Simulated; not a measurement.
Someone proposes this structure and relaxes it. Cl3Cu3, start arrangement: planar triangle, atoms in the order Cu-Cl-Cu-Cl-Cu-Cl.

```xyz
6

Cu    -2.3235    -1.3438     0.0000
Cl     0.0000    -1.3438     0.0000
Cu     2.3235    -1.3438     0.0000
Cl     1.1618     0.6777     0.0000
Cu     0.0000     2.6759     0.0000
Cl    -1.1618     0.6777     0.0000
```
Charge 0, spin multiplicity 1.

Calculation: PBE0-D3(BJ)/def2-TZVP, restricted as run.

After 12 energy evaluations the energy has fallen by 222.3 kcal/mol and the atoms rearrange to a network that is planar, 9 bonds (3 Cl with 2 neighbours, 3 Cu with 4 neighbours). Against the start: No longer counted as bonds: Cl2–Cl4 (2.33 → 4.32 Å), Cl2–Cl6 (2.33 → 4.32 Å), Cl4–Cl6 (2.32 → 4.32 Å). Newly counted as bonds: Cu1–Cu3 (4.65 → 2.62 Å), Cu1–Cu5 (4.64 → 2.62 Å), Cu3–Cu5 (4.64 → 2.62 Å). The end point (D3h): minimum.

Final geometry:
```xyz
6

Cu    -1.3106    -0.7567     0.0000
Cl     0.0000    -2.4958     0.0000
Cu     1.3106    -0.7567     0.0000
Cl     2.1614     1.2479     0.0000
Cu     0.0000     1.5133     0.0000
Cl    -2.1614     1.2479     0.0000
```

Bonds are judged by distance (1.2 times the sum of covalent radii, 1.32 for bridging hydrogen, 1.5 where pieces are held stiffly; atoms across a flat four-ring of two O, N, S or halogen bridges, and doubly bridged s-block atoms, are not joined).

The first relaxation and Hessian took about 21 core-minutes (a rough figure).
